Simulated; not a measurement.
## Energy profile

The step: CH₆OSSn ([CH3][O][SnH2][SH]) → SnH₂S ([S][SnH2]) + CH₄O ([CH3][OH]) (still joined by a long Sn–O bond); bonds formed: O2–H5; bonds broken: S4–H5; bonds weakened to dative contacts: Sn1–O2 (atoms numbered as in the saddle structure below).

Sn1  (-1.505, 0.636, 0.271)
O2  (0.507, 0.079, 0.543)
C3  (1.152, -0.926, -0.218)
S4  (-0.360, 2.536, -0.372)
H5  (0.589, 1.265, 0.094)
H6  (-2.263, 0.474, 1.789)
H7  (-2.115, -0.483, -0.870)
H8  (2.228, -0.866, -0.040)
H9  (0.963, -0.803, -1.291)
H10  (0.804, -1.913, 0.093)
(Å)

Electronic energies by CCSD(T) at an estimated basis limit (MP2 extrapolated from triple and quadruple zeta, plus CCSD(T) − MP2 in triple zeta), on PBE0-D4/def2-TZVP structures; CH6OSSn, singlet; no counterpoise correction. Computed with an electronic-structure code (basis: def2-TZVPP and def2-QZVPP); correlated methods freeze the cores. Filled d shells of the heavier atoms are correlated. Core potentials replace the inner electrons of the atoms past krypton. The def2 sets are not built for correlating such inner shells, so the correlated values are less sure here. Extrapolation: Hartree–Fock as exp(−7.88 √X), correlation as X^−2.97.

Task: Give the profile in kJ/mol, counted from the start structure. (Judge from chemistry; the value comes from the calculation.)

Result: By the calculation:
| point | kJ/mol |
| --- | --- |
| start structure | 0.0 |
| saddle | 100.2 |
| end structure | 59.4 |
| separated: SnH2S (linked as [S][SnH2]; Sn1, S4, H6, H7; singlet) + CH4O (linked as [CH3][OH]; O2, C3, H5, H8, H9, H10; singlet) | 136.0 |

T1 diagnostic: at most 0.021.

For scale, one of the runs: CCSD(T)/def2-TZVPP, 238 basis functions, launched by `dft run in.yaml --threads 8 --pin off --events-out ev --progress --plain --max-ram 19148MiB`. Time: 25 s of wall clock on 8 CPU threads of an Intel Xeon 6975P-C; the host was shared. Peak host memory: 5.4 GiB.
